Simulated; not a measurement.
A made-up structure of CH5B2F, closed shell:

```json
{"atom": "B1", "x (Å)": "-0.7492", "y (Å)": "0.9157", "z (Å)": "-0.5839"}
{"atom": "C2", "x (Å)": "-0.3121", "y (Å)": "-0.4621", "z (Å)": "-0.0342"}
{"atom": "B3", "x (Å)": "1.1125", "y (Å)": "-0.4269", "z (Å)": "0.5663"}
{"atom": "F4", "x (Å)": "-0.5749", "y (Å)": "-1.5409", "z (Å)": "-0.8680"}
{"atom": "H5", "x (Å)": "-1.1352", "y (Å)": "1.0222", "z (Å)": "-1.7074"}
{"atom": "H6", "x (Å)": "-0.6941", "y (Å)": "1.8604", "z (Å)": "0.1437"}
{"atom": "H7", "x (Å)": "-0.5415", "y (Å)": "-2.0653", "z (Å)": "-1.6110"}
{"atom": "H8", "x (Å)": "1.3534", "y (Å)": "0.3836", "z (Å)": "1.4089"}
{"atom": "H9", "x (Å)": "1.9433", "y (Å)": "-1.1977", "z (Å)": "0.1944"}
```

It is relaxed with PBE-D4/def2-SVP and then PBE0-D4/def2-TZVP. Atoms count as bonded within 1.22 times the sum of their covalent radii (H–H: 0.88 Å). The end point is not checked to be a true minimum.

Task: Does its bonding change? (Judge from chemistry; the calculation decides.)

Result: Computed: Yes. Formed: none; broken: C2–F4.

Where it ends: The first stage lowers the energy by 2.68 eV in 48 steps. It ends as a complex of CH₄B₂ ([BH2][C][BH2]) + HF:
```xyz
9
angstrom
B -1.0245 0.9183 -0.4718
C 0.0095 0.1385 0.1187
B 1.0321 -0.5449 0.8349
F 0.2229 -1.7007 -2.2587
H -2.1646 0.6037 -0.2911
H -0.7301 1.8619 -1.1457
H 0.1556 -1.1299 -1.5234
H 2.1690 -0.1969 0.7019
H 0.7322 -1.4609 1.5438
```

Labels in which every atom is bracketed show which atoms are joined, not bond orders.

For scale, one of the runs: PBE0-D4/def2-TZVP relaxation, 154 basis functions, launched by `dft run in.yaml --threads 2 --pin off --events-out ev --progress --plain --max-ram 4352MiB`. The run took about 42 s on 2 CPU threads of an Arm Neoverse V1 (shared host).
